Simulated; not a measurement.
Reactions of C₂H₇GeN, SMILES `C[CH2][Ge][NH2]`.

Computed with an electronic-structure code on PBE0-D4/def2-TZVP structures; ΔE is electronic, products minus reactants. CCSD(T)/CBS is the MP2 limit (def2-TZVPP, def2-QZVPP) plus CCSD(T) − MP2 in def2-TZVPP, frozen cores. This one scheme is used for every species. For Ge outer-core shells are correlated without core-valence functions, which leaves a few kJ/mol of doubt a bond. Scalar relativity is left out up to krypton. Each species was taken in one conformer, which may not be the lowest.

Task: Order these by ΔE at CCSD(T)/CBS, lowest first. (An estimate is asked.)
A. `C[CH2][Ge][NH2]` + `CCB(S)Cl` → `C[CH2][Ge][CH2]C` + `NB(S)Cl`
B. `C[CH2][Ge][NH2]` + CH₃OH → `C[O][Ge][NH2]` + `CC`
C. `C[CH2][Ge][NH2]` + `C#CCO` → `C#CCOCC` + `[NH2][GeH]`
D. `C[CH2][Ge][NH2]` + `OBCl` → `CCOBCl` + `[NH2][GeH]`

Result: B (-106.6 kJ/mol), A (-1.8 kJ/mol), C (+52.9 kJ/mol), D (+66.7 kJ/mol).

Largest T1 diagnostic: 0.015, for `[NH2][GeH]`.

Wall times of runs on species here: CCSD(T)/def2-QZVPP single point (6 runs), 6 s to 4.8 min each. They ran on 2 threads of AMD EPYC 7R13 (where recorded), plus one NVIDIA H100 GPU for 2 of the runs. Some shared hosts and GPUs; development build.
